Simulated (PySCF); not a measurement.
System: C4H5, net charge 0, doublet state. It need not be the lowest isomer of its formula. SMILES: [CH2]C1=CC1
Structure (B3LYP-D3(BJ)/def2-TZVP (unnamed code) minimum search):
```
C
C 1 1.3445
C 1 1.3564 2 151.49
H 2 1.0747 1 149.93 3 0.00
H 3 1.0811 1 121.15 2 -180.00
H 3 1.0824 5 118.05 1 -180.00
C 2 1.4870 4 146.09 1 180.00
H 7 1.0898 2 119.47 4 -73.81
H 7 1.0898 8 113.46 2 -149.45
```
Charge 0, spin multiplicity 2.

Dispersion corrections to the total energy (kcal/mol) from the dftd3 and dftd4 libraries through PySCF: D3(BJ) without and D4 with the three-body term, each with the damping fitted for the functional named.

```
functional  D3(BJ)      D4
----------  ------  ------
PW6B95         [?]   -2.88
B3LYP        -5.90     [?]
HSE06          [?]   -2.47
TPSSh        -3.90   -3.98
revPBE       -9.04  -11.52
LC-wPBE      -3.11   -3.58
HF          -30.16  -12.84
```

Question: Complete the blanks.

Answer: 
- PW6B95, D3(BJ): -1.58
- B3LYP, D4: -5.20
- HSE06, D3(BJ): -2.11
